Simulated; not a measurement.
Ar II, 17 electrons, occupied as [Ne] 3s2 3p5 (the NIST ground configuration).

Method: Dirac Kohn-Sham, PBE, spin-unpolarised, spherical densities, finite nucleus; open shells fill j = l - 1/2 first; Fermi nuclear charge, rms radius 3.4274 fm; computed with a radial shooting solver on a logarithmic mesh with Libxc functionals.

Energy parts (eV):
| part | energy |
|---|---|
| total | -14385.128 |
| kinetic | 14472.852 |
| electron-nucleus | -34121.611 |
| Hartree | 6091.339 |
| exchange-correlation | -827.708 |

Orbitals (lengths in bohr, moments of r in powers of bohr):
orbital  occ.  eigenvalue (eV)      <r^4>
1s1/2       2        -3134.146  0.0002523
2s1/2       2        -310.8220    0.07413
2p1/2       2        -245.2432    0.06474
2p3/2       4        -243.0068    0.06618
3s1/2       2         -36.6855      7.750
3p1/2       2         -22.2419      14.52
3p3/2       3         -22.0435      14.82

The highest occupied level is 3p3/2 at -22.043 eV. For comparison, the ionisation energy in NIST's Atomic Spectra Database is 27.630 eV (measured). In exact Kohn-Sham theory the highest level is minus the ionisation energy, but local and semilocal functionals leave it too shallow, through self-interaction and a potential that decays too fast; potentials with the right tail come closer. Summed over all electrons, <r^2> = 20.09 bohr^2, which gives a Langevin (diamagnetic) susceptibility term of -15.9 x 10^-6 cm^3/mol.

Beside tabulated values, note that spin-unpolarised runs miss the spin-polarisation part of the exchange energy of open shells.

Run time: the run behind this needed 0.05 s on one thread (processor not recorded).
